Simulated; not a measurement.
Results of a calculation; reference values are marked as such.
Species: the plutonium ion Pu89+. Configuration: [He] 2s2 2p1. Level of theory: scalar-relativistic Kohn-Sham, r2SCAN, spin-polarised, spherical densities, finite nucleus; open shells are filled with parallel spins first (spin-orbit coupling, left out, can overturn this in heavy ions); meta-GGA in the generalised Kohn-Sham scheme; Fermi nuclear charge, rms radius 5.8948 fm (a radial shooting solver on a logarithmic mesh with Libxc functionals).

Normalised radial functions P(r) = r R(r), r in bohr:

r,2s down
0.000534,0.8541
0.0007354,1.0571
0.001005,1.2886
0.001384,1.5581
0.00189,1.8422
0.002603,2.1319
0.003556,2.3702
0.004897,2.4967
0.006744,2.3956
0.009213,1.9482
0.01269,1.0087
0.01733,-0.4047
0.02387,-2.1776
0.03261,-3.7405
0.04491,-4.4730
0.06185,-3.8829
0.08449,-2.3868
0.1164,-0.9213
0.159,-0.2033
0.2189,-0.0192
0.2991,-0.0007
0.4118,0.0000

2s down: eigenvalue -33626 eV, 1 radial node at r = 0.0160 bohr, <r> = 0.0538 bohr, 90 % of the charge inside 0.0839 bohr.

Time and hardware: the run behind this took 0.1 s on one thread (processor not recorded).
